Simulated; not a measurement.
All-electron atom: Mt in [Hg] 5f14 6p5 6d7 7s2 7p1 (a chosen configuration; the ground configuration is not known).

Method: Dirac Kohn-Sham, OLYP, spin-unpolarised, spherical densities, point nucleus; open shells are shared between the two j in proportion to 2j + 1; computed with a radial shooting solver on a logarithmic mesh with Libxc functionals.

Energy parts (eV):
total: -1199437.16
kinetic: 1693980.03
electron-nucleus: -3305647.45
Hartree: 430733.47
exchange-correlation: -18503.21

Orbitals (lengths in bohr, moments of r in powers of bohr):
| orbital | occ. | eigenvalue (eV) | <r> | <1/r> | <r^4> |
|---|---|---|---|---|---|
| 1s1/2 | 2 | -178926.3 | 0.01026 | 178.2 | 7.274e-08 |
| 2s1/2 | 2 | -35892.56 | 0.04220 | 47.14 | 8.913e-06 |
| 2p1/2 | 2 | -34733.87 | 0.03315 | 46.77 | 4.789e-06 |
| 2p3/2 | 4 | -25399.41 | 0.04605 | 27.82 | 0.00001328 |
| 3s1/2 | 2 | -9538.007 | 0.1116 | 16.54 | 0.0003209 |
| 3p1/2 | 2 | -9024.869 | 0.1037 | 16.35 | 0.0002636 |
| 3p3/2 | 4 | -6780.251 | 0.1267 | 11.30 | 0.0005502 |
| 3d3/2 | 4 | -6050.901 | 0.1082 | 11.20 | 0.0003328 |
| 3d5/2 | 6 | -5655.912 | 0.1145 | 10.42 | 0.0004022 |
| 4s1/2 | 2 | -2681.037 | 0.2398 | 7.024 | 0.006079 |
| 4p1/2 | 2 | -2441.777 | 0.2361 | 6.878 | 0.005953 |
| 4p3/2 | 4 | -1809.021 | 0.2786 | 5.158 | 0.01125 |
| 4d3/2 | 4 | -1457.301 | 0.2702 | 4.992 | 0.01077 |
| 4d5/2 | 6 | -1352.641 | 0.2817 | 4.712 | 0.01258 |
| 4f5/2 | 6 | -889.7942 | 0.2613 | 4.495 | 0.01056 |
| 4f7/2 | 8 | -859.3369 | 0.2667 | 4.391 | 0.01136 |
| 5s1/2 | 2 | -676.8004 | 0.4774 | 3.224 | 0.09054 |
| 5p1/2 | 2 | -573.6329 | 0.4877 | 3.098 | 0.1010 |
| 5p3/2 | 4 | -396.5061 | 0.5728 | 2.431 | 0.1915 |
| 5d3/2 | 4 | -252.0928 | 0.6102 | 2.224 | 0.2623 |
| 5d5/2 | 6 | -226.7511 | 0.6364 | 2.108 | 0.3106 |
| 5f5/2 | 6 | -58.9457 | 0.7633 | 1.709 | 0.8001 |
| 5f7/2 | 8 | -53.9749 | 0.7822 | 1.664 | 0.8898 |
| 6s1/2 | 2 | -118.6420 | 0.9937 | 1.406 | 1.706 |
| 6p1/2 | 1.66667 | -83.5153 | 1.072 | 1.284 | 2.393 |
| 6p3/2 | 3.33333 | -48.9727 | 1.311 | 0.9986 | 5.465 |
| 6d3/2 | 2.8 | -11.1949 | 1.773 | 0.7308 | 23.01 |
| 6d5/2 | 4.2 | -8.6280 | 1.911 | 0.6759 | 32.45 |
| 7s1/2 | 2 | -10.5099 | 2.527 | 0.5084 | 80.82 |
| 7p1/2 | 0.333333 | -3.9322 | 3.289 | 0.3907 | 284.9 |
| 7p3/2 | 0.666667 | -1.5673 | 4.993 | 0.2581 | 1787 |

The highest occupied level is 7p3/2 at -1.567 eV. The density falls to 0.001 e/bohr^3 at r = 4.72 bohr.

Run time: the calculation behind this took 0.32 s of wall time on one thread (processor not recorded).
